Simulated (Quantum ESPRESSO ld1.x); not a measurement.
Values are calculated unless marked as measured or tabulated.
Po+, 83 electrons, occupied as [Hg] 6p3. Level of theory: Dirac Kohn-Sham, relativistic LDA (MacDonald-Vosko exchange, VWN5 correlation), spin-unpolarised, spherical densities, point nucleus; open shells fill j = l - 1/2 first (ld1.x of Quantum ESPRESSO 7.5).

Normalised radial functions P(r) = r R(r) (large component), r in bohr:

r	5p3/2	6p1/2
0.003007	0.0144	0.0145
0.005139	0.0364	0.0267
0.008855	0.0873	0.0494
0.01513	0.1828	0.0838
0.02587	0.3043	0.1142
0.04456	0.2978	0.0793
0.07617	-0.0846	-0.0749
0.1302	-0.4669	-0.1475
0.2243	0.2330	0.1459
0.3833	0.5417	0.1021
0.6552	-0.8978	-0.3533
1.129	-0.9787	0.1435
1.929	-0.1881	0.7285
3.298	-0.0057	0.4571
5.681	0.0000	0.0742
9.71	0.0000	0.0018
16.6	0.0000	0.0000
28.59	0.0000	0.0000
48.87	0.0000	0.0000

5p3/2: eigenvalue -106.44 eV, 3 radial nodes at r = 0.0700, 0.199, 0.481 bohr, <r> = 0.948 bohr, 90 % of the charge inside 1.36 bohr. 6p1/2: eigenvalue -14.837 eV, 4 radial nodes at r = 0.0610, 0.180, 0.426, 1.03 bohr, <r> = 2.42 bohr, 90 % of the charge inside 3.57 bohr.

Cost: the run behind this took 0.97 s on one thread (processor not recorded).
